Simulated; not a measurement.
`[H]/C=C/c1ccc(/C=C/c2ccc(/C=C/c3ccc(/C=C/c4ccc(/C=C/c5ccc(/C=C/c6ccc(/C=C/c7ccccc7)cc6)cc5)cc4)cc3)cc2)cc1` with charge +1. The state is a doublet with charge 1. Geometry r2SCAN-D4/def2-SVP, that of the neutral singlet; atoms count from 1.

Cartesian coordinates in Å:
```
H 18.127 -14.281 4.635
C 17.346 -13.657 4.194
C 16.104 -13.642 4.712
C 14.955 -12.866 4.242
C 15.004 -12.007 3.125
C 13.884 -11.288 2.728
C 12.654 -11.383 3.420
C 11.523 -10.590 2.964
C 10.287 -10.539 3.525
C 9.164 -9.725 3.091
C 7.969 -9.749 3.842
C 6.876 -8.968 3.488
C 6.913 -8.116 2.362
C 5.752 -7.298 2.058
C 5.634 -6.380 1.062
C 4.479 -5.542 0.792
C 4.551 -4.576 -0.240
C 3.493 -3.725 -0.522
C 2.290 -3.789 0.218
C 1.157 -2.906 0.003
C 1.062 -1.903 -0.911
C -0.052 -0.987 -1.078
C 0.036 0.035 -2.054
C -0.972 0.971 -2.227
C -2.139 0.941 -1.429
C -3.208 1.921 -1.523
C -3.262 2.987 -2.365
C -4.298 4.003 -2.419
C -5.414 4.036 -1.547
C -6.355 5.050 -1.616
C -6.242 6.100 -2.561
C -7.179 7.205 -2.654
C -8.283 7.407 -1.887
C -9.195 8.535 -1.955
C -9.040 9.616 -2.857
C -9.921 10.684 -2.863
C -11.017 10.743 -1.968
C -11.952 11.855 -1.910
C -11.879 13.016 -2.608
C -12.804 14.142 -2.533
C -13.971 14.138 -1.736
C -14.810 15.249 -1.692
C -14.513 16.395 -2.441
C -13.365 16.416 -3.238
C -12.524 15.304 -3.283
C -11.183 9.657 -1.082
C -10.297 8.586 -1.074
C -5.136 6.059 -3.440
C -4.193 5.042 -3.370
C -2.239 -0.097 -0.472
C -1.231 -1.033 -0.299
C 2.211 -4.767 1.238
C 3.269 -5.618 1.519
C 8.105 -8.107 1.597
C 9.195 -8.886 1.950
C 12.606 -12.249 4.535
C 13.727 -12.967 4.931
H 17.627 -13.058 3.323
H 15.903 -14.270 5.590
H 15.933 -11.900 2.560
H 13.949 -10.627 1.858
H 11.728 -9.970 2.082
H 10.088 -11.151 4.413
H 7.911 -10.393 4.726
H 5.966 -9.002 4.097
H 4.905 -7.445 2.739
H 6.487 -6.216 0.392
H 5.474 -4.497 -0.824
H 3.603 -2.989 -1.323
H 0.313 -3.079 0.681
H 1.906 -1.726 -1.589
H 0.934 0.091 -2.678
H -0.848 1.748 -2.986
H -4.030 1.767 -0.813
H -2.443 3.135 -3.080
H -5.537 3.254 -0.793
H -7.193 5.038 -0.914
H -6.934 7.944 -3.426
H -8.531 6.667 -1.117
H -8.207 9.618 -3.565
H -9.762 11.495 -3.580
H -12.778 11.718 -1.202
H -11.039 13.164 -3.297
H -14.226 13.254 -1.147
H -15.708 15.222 -1.068
H -15.175 17.265 -2.402
H -13.123 17.305 -3.829
H -11.626 15.327 -3.908
H -12.024 9.668 -0.381
H -10.448 7.764 -0.367
H -5.022 6.855 -4.184
H -3.343 5.045 -4.061
H -3.136 -0.151 0.154
H -1.354 -1.808 0.461
H 1.289 -4.845 1.822
H 3.157 -6.355 2.319
H 8.176 -7.475 0.708
H 10.094 -8.846 1.329
H 11.678 -12.361 5.101
H 13.662 -13.630 5.800
```

Single mean-field runs in def2-SVP are fitted with def2-universal-jkfit.

Question: Estimate the Mulliken populations of the heavy atoms from the PBE0/def2-SVP orbitals of the program.

Answer: 
| atom | charge (e) | spin (α − β) |
| --- | --- | --- |
| C2 | -0.06 | 0.05 |
| C3 | -0.03 | -0.03 |
| C4 | 0.02 | 0.06 |
| C5 | -0.01 | -0.02 |
| C6 | -0.03 | 0.03 |
| C7 | 0.02 | -0.01 |
| C8 | 0.01 | 0.08 |
| C9 | 0.00 | -0.01 |
| C10 | 0.03 | 0.06 |
| C11 | -0.03 | -0.01 |
| C12 | -0.02 | 0.02 |
| C13 | 0.02 | 0.01 |
| C14 | 0.01 | 0.06 |
| C15 | 0.00 | 0.02 |
| C16 | 0.03 | 0.04 |
| C17 | -0.03 | 0.00 |
| C18 | -0.01 | 0.01 |
| C19 | 0.03 | 0.03 |
| C20 | 0.01 | 0.04 |
| C21 | 0.01 | 0.04 |
| C22 | 0.03 | 0.04 |
| C23 | -0.03 | 0.01 |
| C24 | -0.01 | 0.01 |
| C25 | 0.03 | 0.04 |
| C26 | 0.00 | 0.03 |
| C27 | 0.01 | 0.05 |
| C28 | 0.02 | 0.03 |
| C29 | -0.01 | 0.01 |
| C30 | -0.01 | 0.00 |
| C31 | 0.03 | 0.05 |
| C32 | 0.00 | 0.01 |
| C33 | 0.01 | 0.06 |
| C34 | 0.02 | 0.00 |
| C35 | -0.01 | 0.03 |
| C36 | -0.02 | -0.02 |
| C37 | 0.03 | 0.06 |
| C38 | 0.00 | -0.02 |
| C39 | 0.01 | 0.08 |
| C40 | 0.01 | -0.02 |
| C41 | -0.02 | 0.03 |
| C42 | -0.01 | -0.02 |
| C43 | -0.01 | 0.04 |
| C44 | -0.01 | -0.02 |
| C45 | -0.04 | 0.03 |
| C46 | -0.03 | -0.02 |
| C47 | -0.02 | 0.03 |
| C48 | -0.02 | 0.00 |
| C49 | -0.02 | 0.02 |
| C50 | -0.03 | 0.01 |
| C51 | -0.01 | 0.01 |
| C52 | -0.03 | 0.01 |
| C53 | -0.01 | 0.00 |
| C54 | -0.01 | 0.02 |
| C55 | -0.01 | -0.01 |
| C56 | -0.01 | 0.04 |
| C57 | -0.03 | -0.02 |
Mulliken values and Mayer orders depend strongly on the basis.

Question: Where does the spin sit?

Answer: Summed by element: H -0.04, C 1.04, of 1 unpaired in all. Largest on single atoms: C39 0.08, C8 0.08, C33 0.06.

Question: And the Mayer bond orders between bonded heavy atoms (over 0.3, the first 40 of 62)?

Answer: C2–C3 1.91 (1.35 Å); C3–C4 1.10 (1.46 Å); C4–C5 1.33 (1.41 Å); C4–C57 1.32 (1.41 Å); C5–C6 1.45 (1.39 Å); C6–C7 1.30 (1.41 Å); C7–C8 1.14 (1.45 Å); C7–C56 1.31 (1.41 Å); C8–C9 1.63 (1.36 Å); C9–C10 1.15 (1.45 Å); C10–C11 1.30 (1.41 Å); C10–C55 1.28 (1.42 Å); C11–C12 1.43 (1.39 Å); C12–C13 1.30 (1.41 Å); C13–C14 1.16 (1.45 Å); C13–C54 1.28 (1.42 Å); C14–C15 1.60 (1.36 Å); C15–C16 1.16 (1.45 Å); C16–C17 1.28 (1.42 Å); C16–C53 1.29 (1.41 Å); C17–C18 1.47 (1.39 Å); C18–C19 1.29 (1.41 Å); C19–C20 1.16 (1.45 Å); C19–C52 1.28 (1.42 Å); C20–C21 1.60 (1.36 Å); C21–C22 1.16 (1.45 Å); C22–C23 1.28 (1.42 Å); C22–C51 1.29 (1.41 Å); C23–C24 1.47 (1.39 Å); C24–C25 1.29 (1.41 Å); C25–C26 1.16 (1.45 Å); C25–C50 1.28 (1.42 Å); C26–C27 1.60 (1.36 Å); C27–C28 1.16 (1.45 Å); C28–C29 1.27 (1.42 Å); C28–C49 1.29 (1.41 Å); C29–C30 1.50 (1.38 Å); C30–C31 1.27 (1.42 Å); C31–C32 1.16 (1.45 Å); C31–C48 1.30 (1.41 Å).
